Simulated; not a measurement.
Reaction (ligand exchange at the Sn–S bond): `C[O][SnH]([Cl])[S]C` + HCl → `C[O][SnH]([Cl])[Cl]` + CH₃SH

Program: an electronic-structure code. Geometries: PBE0-D4/def2-TZVP. ΔE: electronic, gas phase. CCSD(T)/CBS adds triple-zeta CCSD(T) − MP2 to the extrapolated MP2 energy (def2 sets, frozen cores). This one scheme is used for every species. def2 core potentials past Kr. For Sn outer-core shells are correlated without core-valence functions, which leaves a few kJ/mol of doubt a bond. One conformer a species, not always the lowest.

```
              species  CCSD/def2-TZVPP energy (Eh)
`C[O][SnH]([Cl])[S]C`                  -1226.54387
                  HCl                   -460.32332
`C[O][SnH]([Cl])[Cl]`                  -1248.72896
                CH₃SH                   -438.14958
```

(1) Work out ΔE.

Largest T1 diagnostic among the species: 0.013.

Answers

(1) ΔE = (-1248.72896) + (-438.14958) − (-1226.54387) − (-460.32332) = -0.01135 Eh = -0.31 eV. CCSD(T)/CBS gives -0.27 eV.

In def2-TZVPP, CCSD(T) changes the Hartree–Fock value by +0.24 eV (the triples alone add +0.04 eV) and MP2 changes it by +0.27 eV. The D4 term adds +0.09 eV with B3LYP and +0.05 eV with PBE0; it sums over pairs of atoms, weighted by their polarisabilities, and B3LYP, whose exchange is more repulsive, gets the larger term.

B3LYP here is the variant with VWN-RPA as its local correlation; programs differ in this.

Wall times of runs on species here: PBE0-D4/def2-TZVP relaxation (4 runs), 0.65 to 43 s each. They ran on 2 to 4 threads of various AMD EPYC, Arm Neoverse and Intel Xeon processors (where recorded), plus one NVIDIA H100 GPU for one of the runs. Some shared hosts and GPUs; development build.
